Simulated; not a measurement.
The terbium ion Tb+, configuration [Xe] 4f9 6s1 (the NIST ground configuration).

All-electron calculation, Dirac Kohn-Sham, PBEsol, spin-unpolarised, spherical densities, finite nucleus; open shells fill j = l - 1/2 first; Fermi nuclear charge, rms radius 5.06 fm. Program: a radial shooting solver on a logarithmic mesh with Libxc functionals.

Energy parts (eV):
part                      energy
total                 -318749.89
kinetic                348521.04
electron-nucleus      -784358.81
Hartree                123975.58
exchange-correlation    -6887.70

Orbitals (lengths in bohr, moments of r in powers of bohr):
orbital  occ.  eigenvalue (eV)      <r^4>
1s1/2       2        -51780.25  1.065e-06
2s1/2       2        -8584.651  0.0001677
2p1/2       2        -8159.893  0.0001034
2p3/2       4        -7413.784  0.0001371
3s1/2       2        -1908.397   0.006478
3p1/2       2        -1723.440   0.005868
3p3/2       4        -1569.445   0.007243
3d3/2       4        -1250.249   0.005201
3d5/2       6        -1216.637   0.005551
4s1/2       2        -382.6257     0.1601
4p1/2       2        -310.1615     0.1818
4p3/2       4        -275.8271     0.2248
4d3/2       4        -156.4119     0.3223
4d5/2       6        -150.2130     0.3455
4f5/2       6          -9.7275      4.272
4f7/2       3          -8.9443      4.939
5s1/2       2         -53.8080      5.900
5p1/2       2         -34.3392      10.29
5p3/2       4         -29.9423      13.56
6s1/2       1          -8.7245      378.6

The highest occupied level is 6s1/2 at -8.725 eV. For comparison, the ionisation energy in NIST's Atomic Spectra Database is 11.51 eV (semi-empirical). In exact Kohn-Sham theory the highest level is minus the ionisation energy, but local and semilocal functionals leave it too shallow, through self-interaction and a potential that decays too fast; potentials with the right tail come closer. The electron density at the nucleus is 6.858e+05 e/bohr^3.

Beside tabulated values, note that spin-unpolarised runs miss the spin-polarisation part of the exchange energy of open shells.

Cost: the calculation behind this took 0.23 s (wall time) on one thread (processor not recorded).
